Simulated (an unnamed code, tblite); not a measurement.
Removing and adding an electron: cis-Pt(CN)2(PF3)2 (P₂PtC₂N₂F₆). The state is a singlet with charge 0. Geometry: PBE-D4/def2-SVP. The unnamed code, gas phase; energy differences of separate SCF runs; the oxidised species was run as a doublet alone; the reduced species was run as a doublet alone.

```tsv
atom	x (Å)	y (Å)	z (Å)
Pt1	0.205	0.439	-0.246
C2	1.411	0.760	-1.805
N3	2.126	0.898	-2.729
C4	0.067	2.413	0.030
N5	-0.045	3.566	0.232
P6	-1.177	0.297	1.554
F7	-0.659	0.947	2.903
F8	-1.614	-1.141	2.084
F9	-2.597	0.990	1.421
P10	0.495	-1.762	-0.735
F11	0.063	-2.234	-2.185
F12	-0.252	-2.857	0.151
F13	1.978	-2.317	-0.677
```

In the def2 sets Pt takes a core potential; there is no spin–orbit coupling. The xTB rows come from tblite. HOMO above LUMO, or a gap near zero within one spin, warns that the state may not be the lowest or that an electron is smeared out.

```tsv
level	−HOMO (eV)	vertical IE (eV)	−LUMO (eV)	vertical EA (eV)	HOMO–LUMO gap (eV)	IE − EA (eV)	remarks
GFN1-xTB	13.17	15.95	9.64	7.15	3.53	8.81	–
GFN2-xTB	11.49	14.32	8.05	5.88	3.45	8.44	–
PBE-D4/def2-TZVP	7.95	10.63	4.05	1.83	3.90	8.80	HOMO above zero (-1 doublet), gap within one spin near zero (+1 doublet)
r2SCAN-D4/def2-TZVP	8.21	10.76	3.99	1.89	4.22	8.87	HOMO above zero (-1 doublet)
PBE0-D4/def2-TZVP	9.24	11.03	3.40	1.88	5.84	9.14	–
```

   A HOMO above zero means that the electron is unbound at that level or that self-interaction error raises the level; the energy of removing that electron tells which. Raw xTB energy differences between charge states are shifted by several eV; the methods need an empirical correction for them. Sets without diffuse functions give affinities that are too small.

Wall times with 13 atoms in the input: PBE-D4/def2-TZVP single point in the unnamed code (3 runs), 11 to 63 s each on 6 threads; r2SCAN-D4/def2-TZVP single point in the unnamed code (3 runs), 21 s to 1.8 min each on 6 threads; PBE0-D4/def2-TZVP single point in the unnamed code (3 runs), 32 s to 2.4 min each on 6 threads. They ran on Intel Xeon at 2.5 GHz. Each time covers all that its run computed. The hosts were shared, and the unnamed code was a development build.
